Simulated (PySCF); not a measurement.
A survey of ³¹P NMR shifts

One conformer, isolated molecule, equivalent nuclei averaged, non-relativistic Hamiltonian. GFN2-xTB geometry; shielding tensors at PBE0/pcSseg-1 (GIAO); PySCF 2.14.

Shieldings were converted by a linear fit to measured shifts: ³¹P: δ = 270.09 − 0.828σ (rms 18.1 ppm, 64 shifts vs H3PO4, solution or neat liquid). Occasional misses reach two or three times the rms, and more in compound classes unlike the fitted ones.

Q: Give the ³¹P shifts of `C=Cc1oc(C)cp1`.

A: 
| compound | environment | δ (ppm) |
| --- | --- | --- |
| C=Cc1oc(C)cp1 | phosphorus bonded to 2 C, in a 5-membered ring | 115.3 |

Q: Order these by ³¹P shift, lowest first.
A. C[Si]1(C)CC[PH](=S)CC1
B. C[SiH](C)P1CCSCC1
C. O=Cc1cpccc1C1CC1
D. C=Cc1ccc(C(C)=O)pc1
E. C#Cc1pc(C)oc1C1CC1

A: B (-96.8 ppm, phosphorus bonded to 2 C, Si, in a 6-membered ring), A (15.8 ppm, phosphorus bonded to 2 C, S, H, in a 6-membered ring), E (127.3 ppm, phosphorus bonded to 2 C, in a 5-membered ring), C (190.4 ppm, phosphorus bonded to 2 C, in a 6-membered ring), D (216.2 ppm, phosphorus bonded to 2 C, in a 6-membered ring).

Cost: 6 timed runs behind this (PBE0/pcSseg-1 NMR shielding; inputs of 15 to 24 atoms) took 53 s to 2.8 min of wall time each (median 98 s), on one thread of Arm Neoverse V2 or Intel Xeon Platinum 8259CL (where recorded). Some hosts were shared with other jobs.
